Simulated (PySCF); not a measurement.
H3Si2, charge +1, singlet, geometry from GFN2-xTB (a state made from the parent by changing its charge); PySCF with CAMB3LYP/6-31G**.

PySCF was given this input:
```python
from pyscf import gto, scf, dft

mol = gto.Mole()
mol.atom = '''
    Si    1.089738   -0.570993    0.155439
    Si   -0.960089    0.456843   -0.110172
    H     1.988935    0.442265   -0.481897
    H    -1.796569    1.600186   -0.547757
    H    -2.007452   -0.444354    0.395925
'''
mol.basis = '6-31g**'
mol.charge = 1
mol.spin = 0
mol.verbose = 4
mol.build()

mf = dft.RKS(mol)
mf.xc = 'camb3lyp'
mf.grids.atom_grid = (30, 110)
mf.kernel()
mf.analyze()
```

What the program printed (banner, timings and long lists left out):

```
PySCF version 2.14.0

[INPUT] verbose = 4
[INPUT] num. atoms = 5
[INPUT] num. electrons = 30
[INPUT] charge = 1
[INPUT] spin (= nelec alpha-beta = 2S) = 0
[INPUT] symmetry False subgroup None
[INPUT] Mole.unit = angstrom
[INPUT] Symbol           X                Y                Z      unit          X                Y                Z       unit  Magmom
[...]
nuclear repulsion = 67.2931052894226
number of shells = 25
number of NR pGTOs = 123
number of NR cGTOs = 51
basis = 6-31g**
ecp = {}

******** <class 'pyscf.dft.rks.RKS'> ********
method = RKS
initial guess = minao
damping factor = 0
level_shift factor = 0
DIIS = <class 'pyscf.scf.diis.CDIIS'>
diis_start_cycle = 1
diis_space = 8
diis_damp = 0
SCF conv_tol = 1e-09
SCF conv_tol_grad = None
SCF max_cycles = 50
direct_scf = True
direct_scf_tol = 1e-13
XC library pyscf.dft.libxc version 7.1.2
    S. Lehtola, C. Steigemann, M. J. T. Oliveira, and M. A. L. Marques,  SoftwareX 7, 1–5 (2018)
XC functionals = camb3lyp
    T. Yanai, D. P. Tew, and N. C. Handy,  Chem. Phys. Lett. 393, 51 (2004)
radial grids:
    Treutler-Ahlrichs [JCP 102, 346 (1995); DOI:10.1063/1.469408] (M4) radial grids

becke partition: Becke, JCP 88, 2547 (1988); DOI:10.1063/1.454033
pruning grids: <function nwchem_prune>
grids dens level: 3
symmetrized grids: False
atomic radii adjust function: <function treutler_atomic_radii_adjust>
User specified grid scheme (30, 110)
small_rho_cutoff = 0
Set gradient conv threshold to 3.16228e-05
Initial guess from minao.
tot grids = 12336
init E= -580.439772554425
[...]
cycle= 1 E= -580.295893694704  delta_E= 0.144  |g|= 0.273  |ddm|= 1.92
[...]
cycle= 2 E= -580.327810882147  delta_E= -0.0319  |g|= 0.116  |ddm|= 0.757
[...]
cycle= 3 E= -580.333460950041  delta_E= -0.00565  |g|= 0.0101  |ddm|= 0.234
[...]
cycle= 4 E= -580.333511812103  delta_E= -5.09e-05  |g|= 0.00223  |ddm|= 0.0357
[...]
cycle= 5 E= -580.333514729637  delta_E= -2.92e-06  |g|= 0.000534  |ddm|= 0.00711
[...]
cycle= 6 E= -580.333514905945  delta_E= -1.76e-07  |g|= 0.000116  |ddm|= 0.00181
[...]
cycle= 7 E= -580.333514917459  delta_E= -1.15e-08  |g|= 2.65e-05  |ddm|= 0.000386
[...]
cycle= 8 E= -580.333514919062  delta_E= -1.6e-09  |g|= 1.25e-05  |ddm|= 0.000117
[...]
cycle= 9 E= -580.333514919747  delta_E= -6.86e-10  |g|= 7.59e-06  |ddm|= 7.82e-05
[...]
Extra cycle  E= -580.333514919992  delta_E= -2.44e-10  |g|= 5.62e-06  |ddm|= 3.96e-05
converged SCF energy = -580.333514919992
**** SCF Summaries ****
Total Energy =                        -580.333514919991785
Nuclear Repulsion Energy =              67.293105289422613
One-electron Energy =                 -930.112736685863297
Two-electron Energy =                  282.486116476448899
Two-electron Coulomb Energy =          325.114705655875468
DFT Exchange-Correlation Energy =      -42.628589179426591
HOMO-LUMO gap [eV] =                     4.407675216525679
**** MO energy ****
[...]
 ** Mulliken pop on meta-lowdin orthogonal AOs  **
 ** Mulliken pop  **
 ** Mulliken atomic charges  **
charge of    0Si =      0.39441
charge of    1Si =      0.66135
charge of    2H =     -0.03672
charge of    3H =      0.00468
charge of    4H =     -0.02372

WARN: System has nonzero charge 1; the dipole moment is origin-dependent.
Location of origin: [0. 0. 0.]

Dipole moment(X, Y, Z, Debye): -0.92642,  1.18446, -0.48158
```
